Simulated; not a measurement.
Program: an electronic-structure code. Geometries: PBE0-D4/def2-TZVP. ΔE: electronic, gas phase. CCSD(T)/CBS adds triple-zeta CCSD(T) − MP2 to the extrapolated MP2 energy (def2 sets, frozen cores). Functionals use def2-TZVPP. B3LYP here is the variant with VWN-RPA as its local correlation; programs differ in this. For Ga outer-core shells are correlated without core-valence functions, which leaves a few kJ/mol of doubt a bond. Scalar relativity is left out up to krypton. One conformer a species, not always the lowest.

`BCC(C)C` + `[SiH3][GaH][SH]` → `B[S][GaH][SiH3]` + `CC(C)C`  (ligand exchange at a B–C bond)

```json
{"level": "LDA (SPW92)", "ΔE (kJ/mol)": "-83.4", "difference from CCSD(T)/CBS": "1.7"}
{"level": "PBE-D4", "ΔE (kJ/mol)": "-87.3", "difference from CCSD(T)/CBS": "-2.2"}
{"level": "revPBE-D4", "ΔE (kJ/mol)": "-88.2", "difference from CCSD(T)/CBS": "-3.1"}
{"level": "BLYP-D4", "ΔE (kJ/mol)": "-86.0", "difference from CCSD(T)/CBS": "-0.9"}
{"level": "r2SCAN-D4", "ΔE (kJ/mol)": "-85.3", "difference from CCSD(T)/CBS": "-0.2"}
{"level": "B97M-V", "ΔE (kJ/mol)": "-84.3", "difference from CCSD(T)/CBS": "0.8"}
{"level": "PBE0-D4", "ΔE (kJ/mol)": "-86.1", "difference from CCSD(T)/CBS": "-1.0"}
{"level": "B3LYP-D4", "ΔE (kJ/mol)": "-85.1", "difference from CCSD(T)/CBS": "0.0"}
{"level": "r2SCANh-D4", "ΔE (kJ/mol)": "-85.3", "difference from CCSD(T)/CBS": "-0.2"}
{"level": "r2SCAN0-D4", "ΔE (kJ/mol)": "-85.2", "difference from CCSD(T)/CBS": "-0.1"}
{"level": "BHLYP-D4", "ΔE (kJ/mol)": "-84.5", "difference from CCSD(T)/CBS": "0.6"}
{"level": "CAM-B3LYP-D4", "ΔE (kJ/mol)": "-81.1", "difference from CCSD(T)/CBS": "4.0"}
{"level": "ωB97X-V", "ΔE (kJ/mol)": "-81.6", "difference from CCSD(T)/CBS": "3.5"}
{"level": "ωB97M-V", "ΔE (kJ/mol)": "-81.9", "difference from CCSD(T)/CBS": "3.2"}
{"level": "PBE-QIDH", "ΔE (kJ/mol)": "-87.2", "difference from CCSD(T)/CBS": "-2.1"}
{"level": "PBE", "ΔE (kJ/mol)": "-85.9", "difference from CCSD(T)/CBS": "-0.8"}
{"level": "revPBE", "ΔE (kJ/mol)": "-85.6", "difference from CCSD(T)/CBS": "-0.5"}
{"level": "BLYP", "ΔE (kJ/mol)": "-83.0", "difference from CCSD(T)/CBS": "2.1"}
{"level": "PBE0", "ΔE (kJ/mol)": "-84.9", "difference from CCSD(T)/CBS": "0.2"}
{"level": "B3LYP", "ΔE (kJ/mol)": "-82.5", "difference from CCSD(T)/CBS": "2.6"}
{"level": "r2SCANh", "ΔE (kJ/mol)": "-85.1", "difference from CCSD(T)/CBS": "0.0"}
{"level": "BHLYP", "ΔE (kJ/mol)": "-81.4", "difference from CCSD(T)/CBS": "3.7"}
{"level": "CAM-B3LYP", "ΔE (kJ/mol)": "-79.8", "difference from CCSD(T)/CBS": "5.3"}
{"level": "LC-ωPBE", "ΔE (kJ/mol)": "-80.8", "difference from CCSD(T)/CBS": "4.3"}
{"level": "RPA@PBE/def2-TZVPP", "ΔE (kJ/mol)": "-86.0", "difference from CCSD(T)/CBS": "-0.9"}
{"level": "HF/def2-SVP", "ΔE (kJ/mol)": "-81.1", "difference from CCSD(T)/CBS": "4.0"}
{"level": "MP2/def2-SVP", "ΔE (kJ/mol)": "-93.6", "difference from CCSD(T)/CBS": "-8.5"}
{"level": "CCSD/def2-SVP", "ΔE (kJ/mol)": "-88.7", "difference from CCSD(T)/CBS": "-3.6"}
{"level": "CCSD(T)/def2-SVP", "ΔE (kJ/mol)": "-91.0", "difference from CCSD(T)/CBS": "-5.9"}
{"level": "HF/def2-TZVPP", "ΔE (kJ/mol)": "-78.4", "difference from CCSD(T)/CBS": "6.7"}
{"level": "MP2/def2-TZVPP", "ΔE (kJ/mol)": "-90.2", "difference from CCSD(T)/CBS": "-5.1"}
{"level": "SCS-MP2/def2-TZVPP", "ΔE (kJ/mol)": "-87.6", "difference from CCSD(T)/CBS": "-2.5"}
{"level": "CCSD/def2-TZVPP", "ΔE (kJ/mol)": "-83.8", "difference from CCSD(T)/CBS": "1.3"}
{"level": "CCSD(T)/def2-TZVPP", "ΔE (kJ/mol)": "-86.7", "difference from CCSD(T)/CBS": "-1.6"}
{"level": "HF/def2-QZVPP", "ΔE (kJ/mol)": "-77.4", "difference from CCSD(T)/CBS": "7.7"}
{"level": "MP2/def2-QZVPP", "ΔE (kJ/mol)": "-89.0", "difference from CCSD(T)/CBS": "-3.9"}
{"level": "SCS-MP2/def2-QZVPP", "ΔE (kJ/mol)": "-86.4", "difference from CCSD(T)/CBS": "-1.3"}
{"level": "HF/CBS(def2)", "ΔE (kJ/mol)": "-77.3", "difference from CCSD(T)/CBS": "7.8"}
{"level": "MP2/CBS(def2)", "ΔE (kJ/mol)": "-88.6", "difference from CCSD(T)/CBS": "-3.5"}
{"level": "CCSD/CBS(def2)", "ΔE (kJ/mol)": "-82.2", "difference from CCSD(T)/CBS": "2.9"}
{"level": "CCSD(T)/CBS", "ΔE (kJ/mol)": "-85.1", "difference from CCSD(T)/CBS": "0"}
```

Largest T1 diagnostic among the species: 0.014.

Leaving LDA and LC-ωPBE aside and taking each functional with its dispersion term where it has one, the values spread over 7.0 kJ/mol, from revPBE-D4 to CAM-B3LYP-D4. At CCSD(T), def2-SVP lies −5.9 kJ/mol from the extrapolated value and def2-TZVPP −1.6 kJ/mol. In def2-TZVPP, CCSD(T) changes the Hartree–Fock value by −8.3 kJ/mol (the triples alone add −2.9 kJ/mol) and MP2 changes it by −11.8 kJ/mol.

CCSD(T)/CBS has its own doubt, a few kJ/mol and more with outer-core shells, so smaller differences from it don't rank the levels.

Wall-clock times of runs on species here (8 to 16 atoms): BLYP-D4/def2-TZVPP single point (4 runs), 1.3 to 4 s each on 2 to 4 threads; PBE0-D4/def2-TZVPP single point (4 runs), 1.4 to 6 s each on 2 to 4 threads; r2SCAN-D4/def2-TZVPP single point (4 runs), 2.1 to 9 s each on 2 to 4 threads; r2SCANh-D4/def2-TZVPP single point (4 runs), 2.4 to 9.5 s each on 2 to 4 threads; wB97M-V/def2-TZVPP single point (4 runs), 4.6 to 21 s each on 2 to 4 threads; PBE0-D4/def2-TZVP vibrational analysis (4 runs), 69 s to 4.3 min each on 2 to 4 threads, plus one NVIDIA H100 GPU for one of the runs. They ran on various AMD EPYC, Arm Neoverse and Intel Xeon processors. The hosts and some GPUs were shared, so the times are rough. The program was a development build.
